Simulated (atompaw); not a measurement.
**rhenium (Re): variants of one PAW (atompaw) potential**

Base potential:

```
Element                 : rhenium (Re)
Generator               : atompaw 4.2.0.5
Type                    : PAW
Functional              : PBEsol
Relativity              : scalar-relativistic
Frozen core             : [Kr] 4d10 4f14 5s2
Valence charge          : 13
Reference configuration : 5p6 5d6 6s1 6p0
Partial waves           : 6s (bound): rc 2.55 bohr; 6s channel at 2.9 Ry: rc 1.90 bohr; 5p (bound): rc 2.20 bohr; 6p (bound, empty): rc 2.55 bohr; 5d (bound): rc 2.55 bohr; 5d channel at 0.1 Ry: rc 2.55 bohr
Local potential         : vpsmatchnc scheme with l = 3 at 0 Ry, radius 2.50 bohr
Core correction         : smooth core density matched at 2.40 bohr
Augmentation charge     : sinc compensation charge, radius 2.05 bohr; PAW radius 2.55 bohr; waves and projectors: custom polynom gramschmidtortho
```

All-electron outer shells of the reference configuration (PBEsol, scalar-relativistic, ld1.x):

```tsv
shell	level (eV)	outermost node (bohr)	outermost maximum (bohr)
5s	-83.13	0.52	0.93
5p	-45.02	0.56	1.06
4f	-40.13	–	0.41
6s	-5.33	1.25	2.61
5d	-4.03	0.62	1.45
6p	-1.02	1.50	3.79
```

Cutoffs, loose and tight: the cutoffs (Ry, on a coarse ladder) from which the occupation-weighted sum of valence levels, in a spherical-Bessel basis at the reference potential, stays within 10 and 1 mRy of its value at 400 Ry. They see the waves, projectors and local potential, not the compensation charge or the core. A dash means not determined.

A true bound ghost makes a file unfit for plane-wave use even where its test errors are small: the radial tests pick states by their node count and pass the ghost by.

```csv
change,outcome,"cutoff, loose","cutoff, tight",bound ghosts
base,generated,25 Ry,35 Ry,s
"augmentation sinc compensation charge, radius 1.64 bohr; PAW radius 2.55 bohr; waves and projectors: custom polynom gramschmidtortho",generated,25 Ry,35 Ry,s
reference 5p6 5d5 6s2 6p0,generated,25 Ry,35 Ry,s
wave 5d (bound): rc 2.55 bohr becomes 5d (bound): rc 1.32 bohr,failed: atompaw: The overlap operator has at least one negative eigenvalue!,–,–,–
"core [Xe] 4f14, valence charge 7; reference 5d6 6s1 6p0; waves now 6s (bound): rc 3.00 bohr; 6s channel at 1.75 Ry: rc 3.00 bohr; 6p (bound): rc 3.00 bohr; 6p channel at 4.7 Ry: rc 3.00 bohr; 5d (bound): rc 3.00 bohr; 5d channel at 0.35 Ry: rc 3.00 bohr; local potential vpsmatchnc scheme with l = 3 at 0 Ry, radius 2.05 bohr; core correction smooth core density matched at 1.75 bohr; augmentation sinc compensation charge, radius 3.00 bohr; PAW radius 3.00 bohr; waves and projectors: custom polynom gramschmidtortho",failed: atompaw: The overlap operator has at least one negative eigenvalue!,–,–,–
core correction smooth core density matched at 1.46 bohr,generated,25 Ry,35 Ry,s
```

What comes out with this change to the base: all radii scaled by about 0.75 (s 1.92, p 1.66, d 1.92 bohr); local potential vpsmatchnc scheme with l = 3 at 0 Ry, radius 1.88 bohr; augmentation sinc compensation charge, radius 1.54 bohr; PAW radius 1.92 bohr; waves and projectors: custom polynom gramschmidtortho; core correction smooth core density matched at 1.80 bohr?

outcome: generated; cutoff, loose: 35 Ry; cutoff, tight: 50 Ry; bound ghosts: s, p.

Time and hardware: 7 timed runs behind this (2 unconverged or failed) lasted 6.8 to 28 s of wall time each (median 24 s), on one thread (processor not recorded).
